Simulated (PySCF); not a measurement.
Compound: In(H2O)Me3, C₃H₁₁InO.
Z-matrix (Å and degrees, PBE0-D3(BJ)/def2-SVP geometry), rows numbered from 1:
```
In
O   1  2.4527
H   2  0.9654  1  107.52
H   2  0.9654  1  106.44  3  -112.29
C   1  2.1861  2   91.32  3    -3.42
H   5  1.1019  1  110.05  2  -179.69
H   5  1.1018  1  111.95  2    61.28
H   5  1.1017  1  111.58  2   -60.93
C   1  2.1728  2  100.74  3  -124.49
H   9  1.1017  1  110.09  2   179.22
H   9  1.1004  1  111.06  2    59.93
H   9  1.1002  1  111.23  2   -61.26
C   1  2.1872  2   91.00  3   114.77
H  13  1.1024  1  111.44  2    51.84
H  13  1.1013  1  112.06  2   -70.30
H  13  1.1018  1  110.11  2   170.19
```

Computed with PySCF, PBE0-D3(BJ)/def2-SVP geometry optimisation, gas phase, def2 core potentials past Kr.

Take the most abundant isotopes and a rigid rotor. 

What are A, B and C (cm⁻¹)?

Ia = 217.48, Ib = 228.69, Ic = 246.97 u·Å²; 505379 MHz·u·Å²/I gives 2324, 2210 and 2046 MHz, that is A = 0.07751, B = 0.07371, C = 0.06826 cm⁻¹.

Classify the top.

An asymmetric top: κ = (2 × 2210 − 2324 − 2046)/(2324 − 2046) = 0.18.

Is it planar, by Δ = Ic − Ia − Ib?

Not planar: Δ = Ic − Ia − Ib = -199.20 u·Å². For a rigid frame Δ = −2 Σ m c², so Σ m c² = 99.60 u·Å² lies off the ab plane: 19.30 from hydrogen and 80.31 from heavier atoms. The atom farthest from that plane is 1.77 Å away.

Give the other two planar moments, Paa and Pbb, and the rms extents of the mass along the axes.

Paa = Σ m a² = (Ib + Ic − Ia)/2 = 129.09 and Pbb = Σ m b² = (Ia + Ic − Ib)/2 = 117.88 u·Å². With the mass M = 177.98 u, the rms extents √(P/M) along a, b and c are 0.85, 0.81, 0.75 Å.

Give the coordinates in the principal-axis frame, origin at the centre of mass.

The sense of each axis is arbitrary; atoms in the order of the calculation.
```
atom  mass (u)   a (Å)   b (Å)   c (Å)
 In1   114.904   0.141   0.003   0.153
  O2    15.995  -1.387  -0.027  -1.765
  H3     1.008  -1.969   0.738  -1.685
  H4     1.008  -1.960  -0.795  -1.646
  C5    12.000  -0.694   1.898   0.853
  H6     1.008  -0.180   2.220   1.773
  H7     1.008  -1.766   1.812   1.093
  H8     1.008  -0.560   2.699   0.109
  C9    12.000   2.063  -0.035  -0.860
 H10     1.008   2.881  -0.012  -0.122
 H11     1.008   2.181   0.838  -1.520
 H12     1.008   2.178  -0.949  -1.462
 C13    12.000  -0.724  -1.853   0.921
 H14     1.008  -0.744  -2.638   0.147
 H15     1.008  -1.747  -1.705   1.302
 H16     1.008  -0.114  -2.240   1.752
```

Which lines would a microwave search look for?

The dipole components are |μa| = 2.84 D, |μb| = 0.02 D, |μc| = 1.34 D. Intensities carry the squares of the components, which stand as 1.00 : 0.00 : 0.22 (a : b : c). Some lines, for components of 0.1 D or more:

```json
{"type": "c", "branch": "Q", "J(Ka,Kc)": "2(2,1) ← 2(1,1)", "MHz": "342", "lower level (cm⁻¹)": "0.441"}
{"type": "a", "branch": "Q", "J(Ka,Kc)": "2(1,1) ← 2(1,2)", "MHz": "491", "lower level (cm⁻¹)": "0.424"}
{"type": "a", "branch": "R", "J(Ka,Kc)": "1(0,1) ← 0(0,0)", "MHz": "4256", "lower level (cm⁻¹)": "0.000"}
{"type": "c", "branch": "R", "J(Ka,Kc)": "1(1,0) ← 0(0,0)", "MHz": "4534", "lower level (cm⁻¹)": "0.000"}
{"type": "a", "branch": "R", "J(Ka,Kc)": "2(1,2) ← 1(1,1)", "MHz": "8349", "lower level (cm⁻¹)": "0.146"}
{"type": "a", "branch": "R", "J(Ka,Kc)": "2(0,2) ← 1(0,1)", "MHz": "8421", "lower level (cm⁻¹)": "0.142"}
{"type": "a", "branch": "R", "J(Ka,Kc)": "2(1,1) ← 1(1,0)", "MHz": "8676", "lower level (cm⁻¹)": "0.151"}
{"type": "c", "branch": "R", "J(Ka,Kc)": "2(1,1) ← 1(0,1)", "MHz": "8953", "lower level (cm⁻¹)": "0.142"}
{"type": "c", "branch": "R", "J(Ka,Kc)": "2(2,0) ← 1(1,0)", "MHz": "9109", "lower level (cm⁻¹)": "0.151"}
{"type": "c", "branch": "R", "J(Ka,Kc)": "2(2,1) ← 1(1,1)", "MHz": "9181", "lower level (cm⁻¹)": "0.146"}
```

Not checked by PBE0-D3(BJ)/def2-SVP frequencies. No vibrational averaging or centrifugal distortion is included, and the geometry carries the error of its method. A rigid rotor knows nothing of internal rotation, which can split or shift real lines.

The PBE0-D3(BJ)/def2-SVP geometry optimisation behind this (16 atoms in its input) took 4.4 min (wall time) on one thread of AMD EPYC 7R43, with a peak memory of 0.52 GiB. The host was shared with other jobs.
